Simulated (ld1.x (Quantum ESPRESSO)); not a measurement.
# How hard is this Sb (Z = 51) TM potential?

```
Element                 : Sb (Z = 51)
Generator               : ld1.x (Quantum ESPRESSO) 7.5
Type                    : norm-conserving Troullier–Martins (Kleinman–Bylander form)
Functional              : PBE
Relativity              : fully relativistic
Frozen core             : [Kr] 4d10
Valence charge          : 5
Reference configuration : 5s2 5p3
Partial waves           : 5s (bound): rc 1.60 bohr; 5d channel at 0.5 Ry: rc 1.55 bohr; 5p (bound): rc 2.00 bohr
Local potential         : the p channel
Core correction         : a·sin(br)/r model core, default radius (core density twice the valence density)
```

Open shells are filled in proportion to 2j + 1 (rel_dist='average').

The pseudo-atom Hamiltonian at the reference potential is diagonalised in spherical Bessel functions j_l(qr) that vanish at 20 bohr, with q² up to the cutoff. All-electron valence levels (Ry): 5s -0.9421, 5p1/2 -0.3856, 5p3/2 -0.3410.

Task: How do the lowest levels (Ry) of each channel move with the cutoff, and are there ghosts?

Result:

```json
{"cutoff (Ry)": "8", "s #1": "-0.9071", "d3/2 #1": "0.0468", "d3/2 #2": "0.1150", "d5/2 #1": "0.0468", "p1/2 #1": "-0.3466", "p1/2 #2": "0.0236", "p3/2 #1": "-0.3466", "p3/2 #2": "0.0236", "f #1": "0.1091", "f #2": "0.2296", "Σ f·Δε (mRy)": "94.9"}
{"cutoff (Ry)": "18", "s #1": "-0.9208", "d3/2 #1": "0.0466", "d3/2 #2": "0.1146", "d5/2 #1": "0.0466", "p1/2 #1": "-0.3539", "p1/2 #2": "0.0231", "p3/2 #1": "-0.3539", "p3/2 #2": "0.0231", "f #1": "0.1091", "f #2": "0.2296", "Σ f·Δε (mRy)": "45.5"}
{"cutoff (Ry)": "30", "s #1": "-0.9374", "d3/2 #1": "0.0466", "d3/2 #2": "0.1146", "d5/2 #1": "0.0466", "p1/2 #1": "-0.3547", "p1/2 #2": "0.0231", "p3/2 #1": "-0.3547", "p3/2 #2": "0.0231", "f #1": "0.1091", "f #2": "0.2296", "Σ f·Δε (mRy)": "9.9"}
{"cutoff (Ry)": "50", "s #1": "-0.9403", "d3/2 #1": "0.0466", "d3/2 #2": "0.1146", "d5/2 #1": "0.0466", "p1/2 #1": "-0.3548", "p1/2 #2": "0.0231", "p3/2 #1": "-0.3548", "p3/2 #2": "0.0231", "f #1": "0.1091", "f #2": "0.2296", "Σ f·Δε (mRy)": "3.8"}
{"cutoff (Ry)": "70", "s #1": "-0.9416", "d3/2 #1": "0.0466", "d3/2 #2": "0.1145", "d5/2 #1": "0.0466", "p1/2 #1": "-0.3548", "p1/2 #2": "0.0231", "p3/2 #1": "-0.3548", "p3/2 #2": "0.0231", "f #1": "0.1091", "f #2": "0.2296", "Σ f·Δε (mRy)": "1.1"}
{"cutoff (Ry)": "110", "s #1": "-0.9420", "d3/2 #1": "0.0465", "d3/2 #2": "0.1144", "d5/2 #1": "0.0466", "p1/2 #1": "-0.3549", "p1/2 #2": "0.0231", "p3/2 #1": "-0.3549", "p3/2 #2": "0.0231", "f #1": "0.1091", "f #2": "0.2296", "Σ f·Δε (mRy)": "0.2"}
{"cutoff (Ry)": "400", "s #1": "-0.9422", "d3/2 #1": "-1.4933", "d3/2 #2": "0.0509", "d5/2 #1": "-1.4754", "p1/2 #1": "-0.3549", "p1/2 #2": "0.0231", "p3/2 #1": "-0.3549", "p3/2 #2": "0.0231", "f #1": "0.1091", "f #2": "0.2296", "Σ f·Δε (mRy)": "0.0"}
```

Result: ghost states, extra bound levels that the all-electron valence spectrum of the same l lacks: d3/2 at -20.3 eV, d5/2 at -20.1 eV (a true bound ghost makes a file unfit for plane-wave use); 10 mRy is reached at 30 Ry and 1 mRy at 90 Ry.

Note: ghost states, extra bound levels that the all-electron valence spectrum of the same l lacks: d3/2 at -20.3 eV, d5/2 at -20.1 eV. A true bound ghost makes a file unfit for plane-wave use. The potential misses its own reference levels by up to 0.4 eV. Its largest configuration-test error is -320 meV.

The calculation behind this took 1.6 s of wall time on one thread (processor not recorded).
